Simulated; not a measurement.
Reaction (ligand exchange at the Si–N bond): `O=C=N[SiH](F)Cl` + `BCS` → `BCS[SiH](F)Cl` + `N=C=O`

Program: an electronic-structure code. Geometries: PBE0-D4/def2-TZVP. ΔE: electronic, gas phase. CCSD(T)/CBS adds triple-zeta CCSD(T) − MP2 to the extrapolated MP2 energy (def2 sets, frozen cores). This one scheme is used for every species. DFT in def2-TZVPP. B3LYP here is the variant with VWN-RPA as its local correlation; programs differ in this. HSE06 is defined as in plane-wave codes. One conformer a species, not always the lowest. Close contacts that the SMILES don't draw, and that count in the energies: S···B 2.11 Å in `BCS[SiH](F)Cl`.

| level | ΔE (kcal/mol) | difference from CCSD(T)/CBS |
| --- | --- | --- |
| LDA (SPW92) | -6.2 | -8.5 |
| PBE-D4 | -4.1 | -6.4 |
| revPBE-D4 | -4.2 | -6.5 |
| BLYP-D4 | 1.6 | -0.7 |
| r2SCAN-D4 | -0.2 | -2.5 |
| PBE0-D4 | -0.9 | -3.2 |
| B3LYP-D4 | 3.9 | 1.6 |
| r2SCANh-D4 | 0.6 | -1.7 |
| r2SCAN0-D4 | 1.6 | -0.7 |
| HSE06-D4 | -1.0 | -3.3 |
| BHLYP-D4 | 7.6 | 5.3 |
| CAM-B3LYP-D4 | 6.2 | 3.9 |
| ωB97X-V | 3.9 | 1.6 |
| ωB97M-V | 2.2 | -0.1 |
| B2PLYP | 5.0 | 2.7 |
| PBE | -2.3 | -4.6 |
| revPBE | -0.3 | -2.6 |
| BLYP | 5.4 | 3.1 |
| r2SCAN | 0.3 | -2.0 |
| PBE0 | 0.6 | -1.7 |
| B3LYP | 6.9 | 4.6 |
| r2SCANh | 1.0 | -1.3 |
| r2SCAN0 | 2.1 | -0.2 |
| BHLYP | 10.3 | 8.0 |
| CAM-B3LYP | 7.9 | 5.6 |
| LC-ωPBE | 3.3 | 1.0 |
| RPA@PBE/def2-TZVPP | 3.2 | 0.9 |
| HF/def2-SVP | 18.6 | 16.3 |
| CCSD/def2-SVP | 6.0 | 3.7 |
| CCSD(T)/def2-SVP | 3.5 | 1.2 |
| HF/def2-TZVPP | 18.8 | 16.5 |
| MP2/def2-TZVPP | 1.0 | -1.3 |
| CCSD/def2-TZVPP | 6.0 | 3.7 |
| CCSD(T)/def2-TZVPP | 2.9 | 0.6 |
| HF/def2-QZVPP | 19.2 | 16.9 |
| MP2/def2-QZVPP | 0.7 | -1.6 |
| SCS-MP2/def2-QZVPP | 4.5 | 2.2 |
| HF/CBS(def2) | 19.2 | 16.9 |
| MP2/CBS(def2) | 0.3 | -2.0 |
| CCSD/CBS(def2) | 5.3 | 3.0 |
| CCSD(T)/CBS | 2.3 | 0 |

Largest T1 diagnostic among the species: 0.018.

From PBE to PBE0 (25 % exact exchange), in def2-TZVPP and without D4, ΔE moves by +3.0 kcal/mol. The D4 term adds −3.0 kcal/mol with B3LYP and −1.6 kcal/mol with PBE0; it sums over pairs of atoms, weighted by their polarisabilities, and B3LYP, whose exchange is more repulsive, gets the larger term.

CCSD(T)/CBS has its own doubt, a few kJ/mol and more with outer-core shells, so smaller differences from it don't rank the levels.

Wall times of runs on species here (4 to 11 atoms): BLYP-D4/def2-TZVPP single point (4 runs), 0.95 to 3.7 s each on 2 to 4 threads; PBE0-D4/def2-TZVPP single point (4 runs), 1.1 to 6 s each on 2 to 4 threads; HSE06-D4/def2-TZVPP single point, 3.2 s on 4 threads; r2SCANh-D4/def2-TZVPP single point (4 runs), 2.2 to 10 s each on 2 to 4 threads; MP2/def2-QZVPP single point (3 runs), 12 to 35 s each on 2 to 4 threads; PBE0-D4/def2-TZVP vibrational analysis (4 runs), 16 s to 4.2 min each on 2 to 4 threads. The processor was Arm Neoverse V1 (where recorded). Some hosts were shared with other jobs. The program was a development build.
